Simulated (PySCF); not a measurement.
Match the calculated data to a structure.

All candidates are C5H4FN3.

| technique | computed result |
| --- | --- |
| NMR, other nuclei | isotropic shieldings of nuclei other than C and H, by class: -171 (1 N), -169 (1 N), -58 (1 N), 271 (1 F) ppm [GIAO PBE0/pcSseg-1] |
| 1H NMR | chemical shifts (computed TMS as zero) by class: 9.85 (1 H), 7.99 (1 H), 7.23 (1 H), 6.57 (1 H) ppm [GIAO PBE0/pcSseg-1] |
| UV, strongest line | among the 8 lowest singlet transitions: S3 at 4.79 eV (259 nm, f = 0.317) [TDDFT wB97X-D/def2-SVPD] |
| Rotational structure | rotational constants A, B, C: 2.731, 1.655, 1.030 GHz [GFN2-xTB] |
| Dipole | 3.66 D [wB97X-D/def2-SVPD] |
| 13C NMR | chemical shifts (computed TMS as zero) by class: 173.8 (1 C), 161.6 (1 C), 147.0 (1 C), 139.9 (1 C), 133.4 (1 C) ppm [GIAO PBE0/pcSseg-1] |

The electronic properties come from PySCF, for the isolated species, density fitting. Levels stand in brackets. One conformer (not necessarily the lowest) at the GFN2-xTB geometry, without solvent, vibrations or thermal averaging. NMR values are class means; diastereotopic atoms form classes of their own.

Question: Which candidate is it?
A. `C=Cc1ncnnc1F`
B. `C=Cc1ncnc(F)n1`
C. `C=Cc1nnncc1F`

Answer: A. It is `C=Cc1ncnnc1F`. Numbering: `[CH2:1]=[CH:2][c:3]1[n:4][cH:5][n:6][n:7][c:8]1[F:9]`. Its formula, C5H4FN3, gives 5 degrees of unsaturation: 1 ring and 4 π bonds in the structure found (Kekulé form). 5 carbons fall into 5 classes; from least to most shielded: aromatic C–F carbon [C8] (173.8 ppm), aromatic CH next to a ring nitrogen [C5] (161.6 ppm), substituted aromatic carbon [C3] (147.0 ppm), terminal =CH2 carbon [C1] (139.9 ppm), alkene CH carbon [C2] (133.4 ppm). Hydrogen classes from least to most shielded: 1 H on an aromatic CH next to a ring nitrogen, C5 (9.85 ppm), 1 H on a terminal =CH2 carbon, C1 (7.99 ppm), 1 H on an alkene CH carbon, C2 (7.23 ppm), 1 H on a terminal =CH2 carbon, C1 (6.57 ppm). The other shieldings belong to: -171 ppm, pyridine-type nitrogen [N7]; -169 ppm, pyridine-type nitrogen [N6]; -58 ppm, pyridine-type nitrogen [N4]; 271 ppm, aryl fluorine [F9]. The optimised geometry has point group Cs and is an asymmetric top.

The others, at the same levels:
- `C=Cc1nnncc1F` fails: its computed 13C shifts are 165.3 (1 C), 148.3 (1 C), 143.2 (1 C), 137.7 (1 C), 130.9 (1 C) ppm, 1H shifts are 9.15 (1 H), 8.29 (1 H), 7.43 (1 H), 6.55 (1 H) ppm and rotational constant A is 2.609 GHz (against 2.731 GHz).
- `C=Cc1ncnc(F)n1` fails: its computed 13C shifts are 180.0 (1 C), 179.7 (1 C), 176.3 (1 C), 143.2 (1 C), 142.7 (1 C) ppm, 1H shifts are 9.21 (1 H), 7.95 (1 H), 7.19 (1 H), 6.61 (1 H) ppm and rotational constant A is 3.155 GHz (against 2.731 GHz).

Each candidate is one conformer, not necessarily the lowest. The conformers computed, where there is a choice (atom-mapped SMILES and torsion angles):
- `[CH2:1]=[CH:2][c:3]1[n:4][cH:5][n:6][n:7][c:8]1[F:9]`: C1–C2–C3–N4 0°
- `[CH2:1]=[CH:2][c:3]1[n:4][n:5][n:6][cH:7][c:8]1[F:9]`: C1–C2–C3–N4 0°
- `[CH2:1]=[CH:2][c:3]1[n:4][cH:5][n:6][c:7]([F:8])[n:9]1`: C1–C2–C3–N4 180°

Run times: 6 timed runs behind this (inputs of 13 atoms) took 17 s to 1.8 min of wall time each (median 44 s), on one thread of Arm Neoverse V1 or Arm Neoverse V2 (where recorded). Among them: PBE0/pcSseg-1 NMR shielding (3 runs), 17 to 63 s each; TDDFT wB97X-D/def2-SVPD, 1.8 min. Each time covers all that its run computed. Some hosts were shared with other jobs.
